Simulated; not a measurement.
`CC[N](C)[AlH2]` → `C[CH2][AlH][CH2]N`  (isomerisation)

Program: an electronic-structure code. Geometries: PBE0-D4/def2-TZVP. ΔE: electronic, gas phase. CBS: MP2 limit from def2 TZ/QZ plus the TZ coupled-cluster correction, frozen cores. DFT in def2-TZVPP. HSE06 is defined as in plane-wave codes. Each species was taken in one conformer, which may not be the lowest.

CCSD(T)/CBS gives +67.0 kJ/mol.

Problem. Another level gave +71.0 kJ/mol. Which?
A. revPBE/def2-TZVPP
B. LDA (SPW92)/def2-TZVPP
C. HSE06/def2-TZVPP
D. BHLYP-D4/def2-TZVPP

Solution. D. BHLYP-D4 71.0, HSE06 59.7, revPBE 52.4, LDA (SPW92) 76.0 kJ/mol.

Problem. What do rigid-rotor, harmonic-oscillator terms from PBE0-D4/def2-TZVP frequencies (298.15 K, 1 bar) make of the CCSD(T)/CBS value? (Estimate.)

Solution. The calculation gave: ΔZPE = +1.4 kJ/mol, ΔH = +70.9 kJ/mol, ΔS = 27 J/(mol·K), ΔG = +62.8 kJ/mol.

Largest T1 diagnostic among the species: 0.012.

Leaving LDA and LC-ωPBE aside and taking each functional with its dispersion term where it has one, the values, not all of them listed here, spread over 16.9 kJ/mol, from HSE06-D4 to B97M-V. LDA lies +17.0 kJ/mol from PBE without D4. At CCSD(T), def2-SVP lies +23.5 kJ/mol from the extrapolated value and def2-TZVPP +4.5 kJ/mol.

CCSD(T)/CBS has its own doubt, a few kJ/mol and more with outer-core shells, so smaller differences from it don't rank the levels.

Wall times of runs on species here (15 atoms): HSE06-D4/def2-TZVPP single point, 3.1 s; LC-wPBE/def2-TZVPP single point, 3.5 s; B97M-V/def2-TZVPP single point (2 runs), 7.5 to 12 s each; CCSD(T)/def2-TZVPP single point (2 runs), 8.3 to 16 min each. They ran on 4 threads of Arm Neoverse V1 (where recorded). Some hosts were shared, so the times are rough. The program was a development build.
